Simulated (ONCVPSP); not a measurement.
## Building the ONCV potential for Ir (LDA (Perdew-Wang 92), scalar-relativistic).

ONCVPSP 4.0.1 input, shortened (lines: element, Z, core and valence counts, functional; n l f; lmax; l rc ep ncon nbas qcut; lloc lpopt rc5 dvloc0; l nproj debl; icmod fcfact rcfact), LDA (Perdew-Wang 92), scalar-relativistic:

```
  Ir 77.00   10    5  -001012      upf
    1    0    2.00
    2    0    2.00
    2    1    6.00
    3    0    2.00
    3    1    6.00
    3    2   10.00
    4    0    2.00
    4    1    6.00
    4    2   10.00
    4    3   14.00
    5    0    2.00
    5    1    6.00
    5    2    7.00
    6    0    1.75
    6    1    0.25
    2
    0    1.60    0.00    4    8    9.70
    1    2.25    0.00    4    7    5.70
    2    1.60    0.00    4    9   10.60
    2    5    1.60    0.00
    0    2    0.30
    1    2    2.80
    2    0    2.70
    1    0.50    0.00
```

Does the generator finish with these settings?

Yes, a potential is produced and its reference levels are reproduced.

Estimate the cutoffs (Ha) at which the residual kinetic energy of the hardest occupied pseudo-wave falls to 1 and 0.1 mHa per electron.

29 Ha and 34 Ha.

Does the potential have ghost states?

No bound ghost flagged; no localised positive-energy state flagged.

Its largest configuration-test error is -3.6 meV (5s2 5p6 5d7 6s1 6p0). 1 of 4 tests not solved or not reliable.

Time and hardware: the ONCVPSP run behind this took 5 s of wall time on one thread (processor not recorded).
